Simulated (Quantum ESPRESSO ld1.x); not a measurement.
Q: The mean radii <r> (bohr) of the occupied orbitals of an atom or ion are listed with their occupations. All-electron calculation, Dirac Kohn-Sham, relativistic LDA (MacDonald-Vosko exchange, VWN5 correlation), spin-unpolarised, spherical densities, point nucleus. Program: ld1.x of Quantum ESPRESSO 7.5.

| orbital | occ. | <r> |
|---|---|---|
| 1s1/2 | 2 | 0.01184 |
| 2s1/2 | 2 | 0.04874 |
| 2p1/2 | 2 | 0.03895 |
| 2p3/2 | 4 | 0.05039 |
| 3s1/2 | 2 | 0.1260 |
| 3p1/2 | 2 | 0.1176 |
| 3p3/2 | 4 | 0.1369 |
| 3d3/2 | 4 | 0.1170 |
| 3d5/2 | 6 | 0.1225 |
| 4s1/2 | 2 | 0.2519 |
| 4p1/2 | 2 | 0.2465 |
| 4p3/2 | 4 | 0.2743 |

Name the element and its charge. Open shells, if any, fill j = l - 1/2 first.

A: Z = 101, mendelevium, charge +65: Md65+ in [Kr]. The 1s radius gives Z: for a bare nucleus <r> = (2 gamma + 1)/(2Z) with gamma = sqrt(1 - (Z/c)^2), 0.01164 bohr for Z = 101, and screening makes it slightly larger (0.01184 here). The occupations add up to 36, and the charge is Z minus that.

The run behind this took 0.75 s on one thread of Intel Xeon at 2.6 GHz. The host was shared with other jobs, which can slow a run.
